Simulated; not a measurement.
Born–Oppenheimer molecular dynamics of BClFH2N (6 atoms, charge 0, multiplicity 1). It starts from a relaxed structure.

All numbers below come from RKS PBE/def2-SVP.

```json
{"ensemble": "NVE (velocity Verlet)", "time step": "0.25 fs", "steps asked": "166", "starting velocities drawn for": "1000 K", "seed": "6685"}
```

Frames 1.25 fs apart, positions in Å, forces in eV/Å.

Velocities at 15 fs (Å/ps):

```
B 2.75 4.38 -8.72
Cl -2.40 -1.21 1.58
F 4.15 1.61 -3.18
N -1.75 -2.21 6.09
H -8.74 -4.02 8.92
H 9.80 0.04 4.44
```

```xyz
6
Properties=species:S:1:pos:R:3:forces:R:3 time_fs=15 energy_less_start_eV=0.365 T=295
B -0.009 0.151 0.034 -0.56 -1.14 -0.19
Cl -0.059 -0.445 1.660 0.83 0.07 1.87
F 1.058 0.435 -0.666 1.52 0.63 -0.26
N -1.207 -0.060 -0.601 -1.67 0.49 -0.83
H -2.055 -0.141 -0.022 0.20 -0.16 -0.63
H -1.306 0.085 -1.606 -0.33 0.12 0.05
6
Properties=species:S:1:pos:R:3:forces:R:3 time_fs=16.25 energy_less_start_eV=0.372 T=281
B -0.006 0.156 0.023 -0.60 -1.29 0.35
Cl -0.062 -0.447 1.662 0.88 0.17 1.60
F 1.064 0.437 -0.670 1.47 0.63 -0.32
N -1.210 -0.063 -0.593 -1.72 0.52 -0.95
H -2.064 -0.147 -0.016 0.40 -0.13 -0.72
H -1.297 0.086 -1.601 -0.43 0.10 0.04
6
Properties=species:S:1:pos:R:3:forces:R:3 time_fs=17.5 energy_less_start_eV=0.366 T=291
B -0.004 0.159 0.012 -0.60 -1.40 0.77
Cl -0.065 -0.448 1.665 0.92 0.26 1.34
F 1.071 0.440 -0.674 1.32 0.60 -0.31
N -1.215 -0.065 -0.587 -1.37 0.59 -1.25
H -2.067 -0.155 -0.021 0.23 -0.13 -0.53
H -1.294 0.088 -1.594 -0.49 0.08 -0.01
6
Properties=species:S:1:pos:R:3:forces:R:3 time_fs=18.75 energy_less_start_eV=0.356 T=312
B -0.002 0.160 0.003 -0.55 -1.46 1.03
Cl -0.067 -0.449 1.669 0.94 0.34 1.09
F 1.079 0.443 -0.679 1.07 0.54 -0.24
N -1.222 -0.066 -0.583 -0.74 0.69 -1.66
H -2.067 -0.165 -0.033 -0.21 -0.18 -0.15
H -1.298 0.091 -1.588 -0.51 0.07 -0.08
6
Properties=species:S:1:pos:R:3:forces:R:3 time_fs=20 energy_less_start_eV=0.344 T=335
B -0.002 0.158 -0.005 -0.45 -1.47 1.15
Cl -0.068 -0.450 1.673 0.96 0.40 0.86
F 1.088 0.447 -0.684 0.72 0.45 -0.11
N -1.229 -0.067 -0.580 -0.15 0.78 -1.99
H -2.071 -0.178 -0.047 -0.59 -0.22 0.22
H -1.309 0.096 -1.583 -0.49 0.07 -0.14
6
Properties=species:S:1:pos:R:3:forces:R:3 time_fs=21.25 energy_less_start_eV=0.324 T=374
B -0.002 0.155 -0.011 -0.30 -1.42 1.15
Cl -0.070 -0.451 1.677 0.96 0.44 0.65
F 1.097 0.451 -0.688 0.32 0.33 0.08
N -1.236 -0.066 -0.579 0.02 0.81 -2.03
H -2.082 -0.194 -0.058 -0.57 -0.23 0.33
H -1.328 0.102 -1.580 -0.42 0.06 -0.17
6
Properties=species:S:1:pos:R:3:forces:R:3 time_fs=22.5 energy_less_start_eV=0.297 T=427
B -0.002 0.150 -0.016 -0.15 -1.33 1.05
Cl -0.070 -0.452 1.682 0.96 0.47 0.46
F 1.107 0.455 -0.693 -0.11 0.20 0.29
N -1.244 -0.065 -0.580 -0.28 0.75 -1.81
H -2.102 -0.213 -0.065 -0.10 -0.15 0.17
H -1.353 0.108 -1.579 -0.33 0.06 -0.15
6
Properties=species:S:1:pos:R:3:forces:R:3 time_fs=23.75 energy_less_start_eV=0.277 T=464
B -0.003 0.143 -0.019 -0.01 -1.21 0.85
Cl -0.071 -0.453 1.687 0.95 0.48 0.28
F 1.117 0.460 -0.698 -0.54 0.06 0.51
N -1.252 -0.063 -0.583 -0.68 0.64 -1.50
H -2.123 -0.235 -0.070 0.49 -0.04 -0.06
H -1.383 0.116 -1.581 -0.20 0.06 -0.07
6
Properties=species:S:1:pos:R:3:forces:R:3 time_fs=25 energy_less_start_eV=0.267 T=484
B -0.003 0.134 -0.022 0.07 -1.06 0.59
Cl -0.071 -0.453 1.692 0.93 0.48 0.11
F 1.126 0.464 -0.702 -0.95 -0.09 0.72
N -1.260 -0.061 -0.588 -0.81 0.56 -1.28
H -2.137 -0.257 -0.075 0.82 0.05 -0.17
H -1.416 0.124 -1.584 -0.06 0.05 0.02
6
Properties=species:S:1:pos:R:3:forces:R:3 time_fs=26.25 energy_less_start_eV=0.257 T=503
B -0.004 0.124 -0.023 0.09 -0.88 0.29
Cl -0.071 -0.453 1.697 0.90 0.48 -0.05
F 1.134 0.469 -0.706 -1.31 -0.24 0.93
N -1.269 -0.057 -0.594 -0.53 0.53 -1.17
H -2.139 -0.279 -0.082 0.77 0.06 -0.08
H -1.450 0.134 -1.586 0.07 0.05 0.08
6
Properties=species:S:1:pos:R:3:forces:R:3 time_fs=27.5 energy_less_start_eV=0.250 T=517
B -0.004 0.113 -0.024 0.06 -0.69 -0.03
Cl -0.070 -0.453 1.702 0.86 0.46 -0.20
F 1.141 0.473 -0.708 -1.61 -0.38 1.10
N -1.279 -0.053 -0.602 0.13 0.57 -1.10
H -2.130 -0.299 -0.091 0.39 -0.02 0.18
H -1.483 0.143 -1.587 0.18 0.06 0.06
6
Properties=species:S:1:pos:R:3:forces:R:3 time_fs=28.75 energy_less_start_eV=0.254 T=509
B -0.005 0.100 -0.025 0.00 -0.49 -0.34
Cl -0.069 -0.453 1.707 0.83 0.44 -0.35
F 1.148 0.477 -0.710 -1.86 -0.51 1.25
N -1.288 -0.049 -0.611 0.89 0.63 -0.99
H -2.115 -0.320 -0.096 -0.09 -0.15 0.45
H -1.513 0.154 -1.588 0.24 0.09 -0.02
```

Of the whole run (42 fs, mean temperature of the second half 448 K): The conserved energy stayed within 0.022 meV per atom of its start (net change 0.0085 meV per atom), so the integration is sound. A run of 0.042 ps of so small a system gives no equilibrium averages.

Run time: 3.4 min on 1 thread of Arm Neoverse V2, with other jobs on the host, peak memory 0.11 GiB.
